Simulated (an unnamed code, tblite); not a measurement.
Spin states of RhCl diphenylporphyrin (C₃₂H₂₀ClN₄Rh), formally d⁶, each relaxed with PBE-D4/def2-SVP in the unnamed code. Electronic energies in the gas phase.

In the def2 sets Rh takes a core potential; there is no spin–orbit coupling. The xTB rows come from tblite. Single mean-field runs in def2-TZVP are fitted with def2-universal-jkfit.

Singlet geometry:

```xyz
58

C    -1.6097   -1.1345   -7.5402
C    -1.8229   -2.1765   -6.6241
C    -1.5375   -1.9871   -5.2635
C    -1.0356   -0.7527   -4.8045
C    -0.8239    0.2887   -5.7298
C    -1.1098    0.0978   -7.0902
C    -0.7318   -0.5509   -3.3536
C    -1.7562   -0.0578   -2.5294
C    -3.0891    0.2739   -2.9899
C    -3.7817    0.7384   -1.9019
C    -2.8773    0.6898   -0.7758
N    -1.6552    0.1839   -1.1724
C    -3.2036    1.0915    0.5193
C    -2.3654    1.0454    1.6330
C    -2.7478    1.4570    2.9644
C    -1.6536    1.2711    3.7690
C    -0.5974    0.7464    2.9276
N    -1.0592    0.5974    1.6335
C     0.6971    0.4402    3.3773
C     1.0082    0.6648    4.8233
C     1.5137    1.9052    5.2607
C     1.8049    2.1141    6.6174
C     1.5944    1.0865    7.5506
C     1.0911   -0.1518    7.1220
C     0.7994   -0.3620    5.7658
C     1.7190   -0.0608    2.5548
C     3.0585   -0.3712    3.0107
C     3.7594   -0.8095    1.9171
C     2.8519   -0.7710    0.7931
N     1.6089   -0.3316    1.2040
C     3.1906   -1.1332   -0.5104
C     2.3406   -1.1248   -1.6162
C     2.7267   -1.5241   -2.9502
C     1.6242   -1.3643   -3.7490
C     0.5607   -0.8635   -2.9025
N     1.0132   -0.7443   -1.6021
H    -1.8337   -1.2835   -8.6076
H    -2.2148   -3.1452   -6.9706
H    -1.7029   -2.8011   -4.5412
H    -0.4319    1.2526   -5.3716
H    -0.9406    0.9187   -7.8038
H    -3.4358    0.1588   -4.0222
H    -4.8205    1.0855   -1.8516
H    -4.2206    1.4772    0.6785
H    -3.7389    1.8380    3.2376
H    -1.5536    1.4671    4.8417
H     1.6767    2.7073    4.5250
H     2.1993    3.0873    6.9473
H     1.8231    1.2510    8.6147
H     0.9239   -0.9616    7.8488
H     0.4047   -1.3313    5.4246
H     3.4037   -0.2621    4.0441
H     4.8041   -1.1378    1.8628
H     4.2257   -1.4613   -0.6819
H     3.7243   -1.8844   -3.2281
H     1.5228   -1.5643   -4.8209
Rh    0.0057    0.0180   -0.0038
Cl    0.6748    2.1503   -0.4597
```

Triplet geometry:

Cartesian coordinates in Å:
```
C 6.433 -3.547 2.612
C 6.536 -2.586 1.594
C 5.386 -1.942 1.113
C 4.119 -2.254 1.645
C 4.022 -3.219 2.667
C 5.174 -3.861 3.148
C 2.890 -1.572 1.132
C 2.507 -0.360 1.736
C 3.212 0.257 2.830
C 2.517 1.400 3.163
C 1.389 1.482 2.276
N 1.402 0.407 1.402
C 0.418 2.486 2.324
C -0.701 2.585 1.499
C -1.662 3.669 1.544
C -2.580 3.425 0.558
C -2.179 2.188 -0.090
N -1.040 1.693 0.506
C -2.844 1.617 -1.186
C -4.083 2.288 -1.687
C -5.341 1.955 -1.146
C -6.504 2.585 -1.613
C -6.422 3.556 -2.624
C -5.173 3.894 -3.167
C -4.009 3.263 -2.702
C -2.411 0.453 -1.847
C -3.095 -0.146 -2.964
C -2.391 -1.279 -3.309
C -1.278 -1.376 -2.404
N -1.296 -0.306 -1.524
C -0.347 -2.417 -2.406
C 0.728 -2.559 -1.531
C 1.706 -3.627 -1.594
C 2.615 -3.391 -0.599
C 2.192 -2.175 0.074
N 1.039 -1.695 -0.505
H 7.335 -4.051 2.989
H 7.520 -2.336 1.169
H 5.462 -1.189 0.314
H 3.033 -3.463 3.083
H 5.086 -4.613 3.947
H 4.119 -0.147 3.291
H 2.741 2.125 3.955
H 0.555 3.272 3.080
H -1.617 4.514 2.242
H -3.450 4.024 0.271
H -5.399 1.194 -0.353
H -7.481 2.316 -1.184
H -7.335 4.051 -2.989
H -5.102 4.655 -3.959
H -3.027 3.525 -3.124
H -4.010 0.251 -3.417
H -2.612 -2.002 -4.103
H -0.473 -3.194 -3.174
H 1.690 -4.444 -2.326
H 3.508 -3.969 -0.337
Rh -0.061 -0.059 0.071
Cl -1.411 -1.352 1.630
```

Run but left out: HF/def2-SVP, MP2/def2-SVP (singlet: restricted singlet, unstable towards broken spin symmetry); HF/def2-TZVP (singlet: restricted singlet, unstable in another Hartree–Fock run and untested here).

Only these spin states were relaxed. A quintet, which d6 allows, wasn't run and may lie lower.

| level | triplet − singlet (kcal/mol) | lowest of these | remarks |
| --- | --- | --- | --- |
| GFN1-xTB | 28.0 | singlet | – |
| GFN2-xTB | 29.0 | singlet | – |
| PBE-D4/def2-TZVP | 20.5 | singlet | restricted SCF unstable in HF (singlet) |
| revPBE-D4/def2-TZVP | 20.5 | singlet | restricted SCF unstable in HF (singlet) |
| r2SCAN-D4/def2-TZVP | 19.1 | singlet | restricted SCF unstable in HF (singlet) |
| PBE0-D4/def2-TZVP | 21.6 | singlet | restricted SCF unstable in HF (singlet) |

```
  state  donor atoms  mean metal–ligand distance (Å)  range (Å)
singlet            5                           2.086  2.04–2.28
triplet            5                           2.121  2.03–2.43
```

⟨S²⟩ at PBE0-D4/def2-TZVP: singlet 0.00 (pure 0.00), triplet 2.01 (pure 2.00).

Change of the triplet − singlet gap on mixing in exact exchange, in kcal/mol: PBE to PBE0 (25 % exact exchange) 1.1.

The xTB methods have no term that favours high spin, so they put low spin too low.

Wall times with 58 atoms in the input: PBE-D4/def2-TZVP single point in the unnamed code (2 runs), 9 to 20 s each on one NVIDIA H100 GPU, with 4 threads; revPBE-D4/def2-TZVP single point in the unnamed code (2 runs), 10 to 21 s each on one NVIDIA H100 GPU, with 4 threads; PBE0-D4/def2-TZVP single point in the unnamed code (2 runs), 7.5 to 31 s each on one NVIDIA H100 GPU, with 4 threads; r2SCAN-D4/def2-TZVP single point in the unnamed code (2 runs), 8.5 to 31 s each on one NVIDIA H100 GPU, with 4 threads; PBE-D4/def2-SVP relaxation in the unnamed code (2 runs), 20 to 42 s each on one NVIDIA H100 GPU, with 4 threads. They ran on 4 threads of AMD EPYC 7R13, plus one NVIDIA H100 GPU. The times give a sense of scale, and aren't a controlled comparison. The hosts and some GPUs were shared with other jobs. The unnamed code was a development build.
